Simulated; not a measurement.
Relaxation of a periodic cell of 22 atoms, H₁₄CO₇ (contents 6 H2O + 1 H2CO, density as packed 0.73 g/cm³ with natural masses), to a largest force component of 0.3 eV/Å in at most 15 steps.

All numbers below come from DFT r2SCAN, scalar-relativistic, plane waves, PAW. Settings: accuracy low, cutoff 500 eV, k mesh 1x1x1, fermi-dirac smearing 0.05 eV, no spin polarisation.

```xyz
22
Lattice="6.7918 0.0000 0.0000 0.0000 6.7918 0.0000 0.0000 0.0000 6.7918" Properties=species:S:1:pos:R:3
O 6.406 5.078 5.041
H 5.958 5.891 5.315
H 6.643 5.241 4.116
O 2.806 5.822 5.969
H 2.871 4.879 6.179
H 3.144 6.264 6.762
O 3.936 2.439 3.115
H 4.507 2.945 2.517
H 4.535 2.143 3.816
O 1.894 1.290 6.213
H 2.837 1.077 6.278
H 1.864 2.031 5.589
O 1.006 5.734 0.875
H 0.941 6.076 -0.029
H 1.005 4.772 0.762
O 6.791 2.803 4.718
H 7.204 1.971 4.443
H 6.026 2.890 4.130
O 2.294 0.311 2.601
C 1.888 1.182 1.850
H 2.385 2.164 1.764
H 0.999 1.039 1.211
```

Problem. Where does it end, and by what steps?

Solution. The run ended unconverged. Limits of this set-up: coarse k mesh, low accuracy level. After 14 steps the energy has fallen by 3.702 eV; H18 moved furthest, 1.48 Å.

```csv
step,energy less start (eV),largest force component (eV/Å),accepted
0,0.0000,1.438,yes
1,-0.9131,1.417,yes
2,-1.2148,3.204,yes
3,-1.8757,1.271,yes
4,-2.2652,1.034,yes
5,-2.4066,2.731,yes
6,-2.7224,1.550,yes
7,-2.9383,0.990,yes
8,-3.0875,2.054,yes
9,-3.3657,1.042,yes
10,-3.5256,0.523,yes
11,-3.6276,0.383,yes
12,-3.5873,1.245,no
13,-3.6699,0.303,yes
14,-3.7019,0.309,yes
```

```xyz
22
Lattice="6.7918 0.0000 0.0000 0.0000 6.7918 0.0000 0.0000 0.0000 6.7918" Properties=species:S:1:pos:R:3
O 6.277 5.528 5.198
H 5.316 5.529 5.421
H 6.397 6.167 4.490
O 3.638 5.271 5.587
H 3.571 4.482 5.028
H 2.944 5.171 6.270
O 4.345 3.010 3.818
H 4.476 3.429 2.961
H 3.780 2.232 3.620
O 1.843 1.067 6.156
H 2.455 0.579 5.592
H 1.433 1.736 5.581
O 1.402 5.027 0.425
H 0.853 5.612 -0.127
H 1.048 4.155 0.221
O 7.159 2.943 4.652
H 6.301 2.535 4.444
H 6.903 3.883 4.792
O 2.693 0.941 3.084
C 1.948 1.424 2.258
H 2.024 2.489 1.966
H 1.135 0.830 1.798
```

The run took 3.2 min on 1 thread of Intel(R) Xeon(R) Platinum 8259CL CPU @ 2.50GHz (Skylake/Cascade Lake) (shared host), peak memory 0.66 GiB.
